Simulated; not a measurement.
Program: an electronic-structure code.

Input:

```yaml
crystal:
  lattice:
    - [7.67918, 0.0, 0.0]
    - [3.83959, 6.650365, 0.0]
    - [0.0, 0.0, 16.418765]
  atoms:
    - { symbol: H, position: [0.1666667, 0.1666667, 0.0609059] }
    - { symbol: H, position: [0.6666667, 0.1666667, 0.0609059] }
    - { symbol: H, position: [0.1666667, 0.6666667, 0.0609059] }
    - { symbol: H, position: [0.6666667, 0.6666667, 0.0609059] }
    - { symbol: Si, position: [0.1666667, 0.1666667, 0.1522648] }
    - { symbol: Si, position: [0.6666667, 0.1666667, 0.1522648] }
    - { symbol: Si, position: [0.1666667, 0.6666667, 0.1522648] }
    - { symbol: Si, position: [0.6666667, 0.6666667, 0.1522648] }
    - { symbol: Si, position: [-0.16654425, 0.33297105, 0.19718012] }
    - { symbol: Si, position: [0.33493407, 0.33251367, 0.20627446] }
    - { symbol: Si, position: [-0.16656815, 0.83359203, 0.19718952] }
    - { symbol: Si, position: [0.33196146, 0.83401982, 0.19276803] }
    - { symbol: Si, position: [-0.15829015, 0.31682892, 0.33929847] }
    - { symbol: Si, position: [0.34537291, 0.3272989, 0.3599401] }
    - { symbol: Si, position: [-0.15839201, 0.84158084, 0.33931729] }
    - { symbol: Si, position: [0.30515473, 0.84737628, 0.33162465] }
    - { symbol: Si, position: [-0.00010643, 7.754e-05, 0.40701543] }
    - { symbol: Si, position: [0.50636701, -0.02837839, 0.38618776] }
    - { symbol: Si, position: [-0.00551392, 0.50282398, 0.37904365] }
    - { symbol: Si, position: [0.50646354, 0.52186376, 0.38613933] }
    - { symbol: Si, position: [0.55023476, 0.72474595, 0.48613038] }
    - { symbol: Cl, position: [0.90451803, 0.54769792, 0.51118565] }
    - { symbol: Cl, position: [0.45622449, 0.77132583, 0.60487588] }
basis:
  ecutwfc: 500.0
kpoints:
  mp_grid: { grid: [2, 2, 1] }
hamiltonian:
  xc: r2scan
  pseudopotentials: { kind: paw, paw: { folder: soft_1 } }
scf:
  occupations: { method: fermi_dirac, width: 0.05 }
  lower_state_search: "off"
  max_iter: 62
neb:
  images: 4
  f_tol: 0.05
  max_iterations: 8
  order_check: false
  climbing: immediate
  constraints: [{ sites: [0, 1, 2, 3, 4, 5, 6, 7] }]
  final_atoms:
    - { symbol: H, position: [0.16666666, 0.16666666, 0.06090592] }
    - { symbol: H, position: [0.66666664, 0.16666666, 0.06090592] }
    - { symbol: H, position: [0.16666666, 0.66666663, 0.06090592] }
    - { symbol: H, position: [0.66666664, 0.66666663, 0.06090592] }
    - { symbol: Si, position: [0.16666666, 0.16666666, 0.1522648] }
    - { symbol: Si, position: [0.66666664, 0.16666666, 0.1522648] }
    - { symbol: Si, position: [0.16666666, 0.66666663, 0.1522648] }
    - { symbol: Si, position: [0.66666664, 0.66666663, 0.1522648] }
    - { symbol: Si, position: [-0.16729421, 0.33264107, 0.20066342] }
    - { symbol: Si, position: [0.33465532, 0.33262996, 0.20065426] }
    - { symbol: Si, position: [-0.16782768, 0.83565387, 0.20530728] }
    - { symbol: Si, position: [0.33369952, 0.83260482, 0.18638655] }
    - { symbol: Si, position: [-0.14586483, 0.33231625, 0.34566553] }
    - { symbol: Si, position: [0.31358682, 0.33227721, 0.34564968] }
    - { symbol: Si, position: [-0.15694727, 0.81393104, 0.3550721] }
    - { symbol: Si, position: [0.33972342, 0.82049407, 0.32310397] }
    - { symbol: Si, position: [0.02270419, -0.01048801, 0.38718926] }
    - { symbol: Si, position: [0.48780737, -0.01056308, 0.38716327] }
    - { symbol: Si, position: [0.00391801, 0.49222457, 0.41677478] }
    - { symbol: Si, position: [0.50540827, 0.48918405, 0.37317619] }
    - { symbol: Si, position: [0.2701632, 0.95975286, 0.48484434] }
    - { symbol: Cl, position: [0.44623809, 0.60733899, 0.50356767] }
    - { symbol: Cl, position: [0.23581975, 1.02871331, 0.6068945] }
  optimiser: bfgs
```

Run as:

```bash
$ dft run input.yaml --threads 2 --pin off --max-ram 5120MiB --backend cpu --events-out ev --progress --plain --runs-dir out
```

**Question.** What happens when this is run?

**Answer.** The input was rejected before any iteration.

```
Error: YAML parse error: error: line 72 column 14: unknown variant `bfgs`, expected one of quadratic_models, fire, lbfgs
  --> <input>:72:14
   |
70 |     - { symbol: Cl, position: [0.44623809, 0.60733899, 0.50356767] }
71 |     - { symbol: Cl, position: [0.23581975, 1.02871331, 0.6068945] }
72 |   optimiser: bfgs
   |              ^ unknown variant `bfgs`, expected one of quadratic_models, fire, lbfgs
73 | checkpoint: { write: ck, compress: false, write_wavefunctions: false, write_ev…
```

The r2SCAN path search behind this (23 atoms in its input) lasted 0.02 s of wall time on 2 threads of Arm Neoverse V1. The host was shared, and the program was a development build.
